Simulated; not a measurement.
Computed with an electronic-structure code on PBE0-D4/def2-TZVP structures; ΔE is electronic, products minus reactants. CBS: MP2 limit from def2 TZ/QZ plus the TZ coupled-cluster correction, frozen cores. This one scheme is used for every species. One conformer a species, not always the lowest. Close contacts that the SMILES don't draw, and that count in the energies: Cl···Al 2.53 Å in `[AlH2][CH2]C(Cl)Cl`.

Consider the formal exchange of groups at a C–C bond: `[AlH2][CH2]C(Cl)Cl` + `CC` → `CCC(Cl)Cl` + `[CH3][AlH2]`.

| species | CCSD/CBS(def2) energy (Eh) |
| --- | --- |
| `[AlH2][CH2]C(Cl)Cl` | -1240.63570 |
| `CC` | -79.70621 |
| `CCC(Cl)Cl` | -1037.29061 |
| `[CH3][AlH2]` | -283.04887 |

Q: Work out ΔE.

A: ΔE = (-1037.29061) + (-283.04887) − (-1240.63570) − (-79.70621) = 0.00243 Eh = +0.07 eV. CCSD(T)/CBS gives +0.10 eV.

Largest T1 diagnostic among the species: 0.010.

From PBE to PBE0 (25 % exact exchange), in def2-TZVPP and without D4, ΔE moves by −0.04 eV. In def2-TZVPP, CCSD(T) changes the Hartree–Fock value by +0.11 eV (the triples alone add +0.03 eV) and MP2 changes it by +0.11 eV.

Wall times of runs on species here (7 to 11 atoms): PBE0-D4/def2-TZVPP single point (4 runs), 0.65 to 4 s each; CCSD(T)/def2-TZVPP single point (4 runs), 6 s to 2.6 min each. They ran on 2 to 4 threads of Arm Neoverse V1 (where recorded). Some hosts were shared with other jobs. The program was a development build.
